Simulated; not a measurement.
Born–Oppenheimer molecular dynamics of BF3 + H2 (6 atoms, charge 0, multiplicity 1). It starts from a relaxed structure.

The calculation used RKS PBE0/def2-SVP.

| Property | Result |
| --- | --- |
| ensemble | NVT, Langevin thermostat |
| time step | 0.5 fs |
| steps asked | 250 |
| set temperature | 300 K |
| friction | 0.001 /fs |
| seed | 699998 |

First frame:

```xyz
6
Properties=species:S:1:pos:R:3
H -0.156 0.096 -1.863
H 0.296 -0.513 -1.916
F -0.573 -1.070 1.165
B -0.034 0.103 0.941
F -0.791 1.117 0.597
F 1.259 0.267 1.076
```

What does the run give?

All steps were run.

* steps done: 250
* time covered: 125 fs
* mean temperature over the second half: 160 K
* spread of the potential energy over the second half: 4.7 meV per atom
* mean potential energy of the second half above the start: 14.1 meV per atom

The mean temperature of the second half is 47 % below the set value. A run of 0.12 ps of so small a system gives no equilibrium averages.

What happens to the structure?

The same pairs are bonded in the first frame and the last. Pairs count as bonded within 1.25 times the sum of covalent radii (0.12 Å more for H–H). The details hang on the random start.

How do temperature and energy run in time?


| time (fs) | T (K) | potential energy less start (eV) |
| --- | --- | --- |
| 0.0 | 250 | 0.000 |
| 4.0 | 213 | 0.027 |
| 8.0 | 195 | 0.055 |
| 12.0 | 163 | 0.088 |
| 16.0 | 161 | 0.089 |
| 20.0 | 150 | 0.094 |
| 24.0 | 164 | 0.089 |
| 28.0 | 153 | 0.102 |
| 32.0 | 196 | 0.069 |
| 36.0 | 178 | 0.071 |
| 40.0 | 152 | 0.084 |
| 44.0 | 123 | 0.112 |
| 48.0 | 94 | 0.126 |
| 52.0 | 108 | 0.120 |
| 56.0 | 160 | 0.090 |
| 60.0 | 164 | 0.093 |
| 64.0 | 223 | 0.048 |
| 68.0 | 218 | 0.049 |
| 72.0 | 252 | 0.023 |
| 76.0 | 233 | 0.030 |
| 80.0 | 167 | 0.073 |
| 84.0 | 179 | 0.069 |
| 88.0 | 173 | 0.075 |
| 92.0 | 177 | 0.076 |
| 96.0 | 167 | 0.082 |
| 100.0 | 135 | 0.104 |
| 104.0 | 110 | 0.130 |
| 108.0 | 119 | 0.108 |
| 112.0 | 87 | 0.129 |
| 116.0 | 96 | 0.130 |
| 120.0 | 87 | 0.137 |
| 124.0 | 82 | 0.138 |

Time of the run: 4.1 min on 1 thread of Arm Neoverse V2 (shared host), peak memory 0.099 GiB.
